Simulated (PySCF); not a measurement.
Magnetic susceptibility: `C[C@@H](F)C[C@@H]1[C@@H]2C[C@@H]21`, C7H11F

Molfile (atoms numbered from 1):
```
C7H11F
     RDKit          3D

 19 20  0  0  0  0  0  0  0  0999 V2000
   -1.3917    2.5235    0.9296 C   0  0  0  0  0  0  0  0  0  0  0  0
   -1.0170    1.0513    0.8598 C   0  0  1  0  0  0  0  0  0  0  0  0
   -2.1632    0.3241    0.5730 F   0  0  0  0  0  0  0  0  0  0  0  0
    0.0343    0.7569   -0.2089 C   0  0  0  0  0  0  0  0  0  0  0  0
    0.4291   -0.7072   -0.1899 C   0  0  2  0  0  0  0  0  0  0  0  0
    1.4119   -1.2937    0.7768 C   0  0  1  0  0  0  0  0  0  0  0  0
    2.6289   -0.5528    0.3239 C   0  0  0  0  0  0  0  0  0  0  0  0
    1.7456   -1.2279   -0.6761 C   0  0  2  0  0  0  0  0  0  0  0  0
   -0.5240    3.1138    1.2084 H   0  0  0  0  0  0  0  0  0  0  0  0
   -2.1758    2.6744    1.6674 H   0  0  0  0  0  0  0  0  0  0  0  0
   -1.7572    2.8600   -0.0379 H   0  0  0  0  0  0  0  0  0  0  0  0
   -0.6768    0.6845    1.8373 H   0  0  0  0  0  0  0  0  0  0  0  0
   -0.3845    0.9980   -1.1889 H   0  0  0  0  0  0  0  0  0  0  0  0
    0.8884    1.4075   -0.0331 H   0  0  0  0  0  0  0  0  0  0  0  0
   -0.4282   -1.3412   -0.4092 H   0  0  0  0  0  0  0  0  0  0  0  0
    1.3126   -2.1020    1.4707 H   0  0  0  0  0  0  0  0  0  0  0  0
    2.6690    0.5268    0.3840 H   0  0  0  0  0  0  0  0  0  0  0  0
    3.5877   -1.0177    0.5225 H   0  0  0  0  0  0  0  0  0  0  0  0
    1.9750   -1.9688   -1.4128 H   0  0  0  0  0  0  0  0  0  0  0  0
  1  2  1  0
  2  3  1  0
  2  4  1  0
  4  5  1  0
  5  6  1  0
  6  7  1  0
  7  8  1  0
  8  5  1  0
  8  6  1  0
  1  9  1  0
  1 10  1  0
  1 11  1  0
  2 12  1  1
  4 13  1  0
  4 14  1  0
  5 15  1  6
  6 16  1  1
  7 17  1  0
  7 18  1  0
  8 19  1  6
M  END
```

Level of theory: PySCF 2.14.0, GIAO BHandHLYP/pcSseg-1 magnetisability, rotational g tensor and spin-rotation constants, non-relativistic, gas phase. Geometry: GFN2-xTB.

Problem. What are the magnetisability and the molar susceptibility?

Solution. Isotropic -1470 × 10⁻³⁰ J/T², or -88.5 × 10⁻⁶ cm³/mol; principal values -1579, -1510, -1320 × 10⁻³⁰ J/T², anisotropy 232 × 10⁻³⁰ J/T² (root of half the summed squared differences of the principal values). The susceptibility is in cgs units.

Problem. Split it along the inertial axes a, b, c into diamagnetic and paramagnetic parts about the centre of mass, with the quadrupole moment.

Solution. 
| axis | χ (10⁻⁶ cm³/mol) | diamagnetic (10⁻⁶ cm³/mol) | paramagnetic (10⁻⁶ cm³/mol) | summed x² of all electrons (Å²) | quadrupole Θ (D Å) |
| --- | --- | --- | --- | --- | --- |
| a | -91.7 | -370.9 | 279.1 | 248.7 | +0.84 |
| b | -93.5 | -1188.8 | 1095.4 | 55.8 | -0.94 |
| c | -80.3 | -1291.8 | 1211.5 | 31.6 | +0.10 |

Anisotropies 2χaa − χbb − χcc = -9.6 and 2χbb − χaa − χcc = -14.9 × 10⁻⁶ cm³/mol. Θ is traceless in Buckingham's convention.

Problem. And the rotational g tensor?

Solution. 
| axis | rotational constant (GHz) | g | nuclear part | electronic part |
| --- | --- | --- | --- | --- |
| a | 4.7336 | +0.0089 | 0.6296 | -0.6207 |
| b | 1.1086 | +0.0035 | 0.5740 | -0.5705 |
| c | 1.0120 | -0.0033 | 0.5727 | -0.5760 |

Asymmetric top; isotopes 12C, 19F, 1H; no vibrational averaging.

The PySCF run behind this (19 atoms in its input) needed 72 s on one thread of AMD EPYC, with a peak memory of 0.96 GiB. The host was shared with other jobs, which can slow a run.
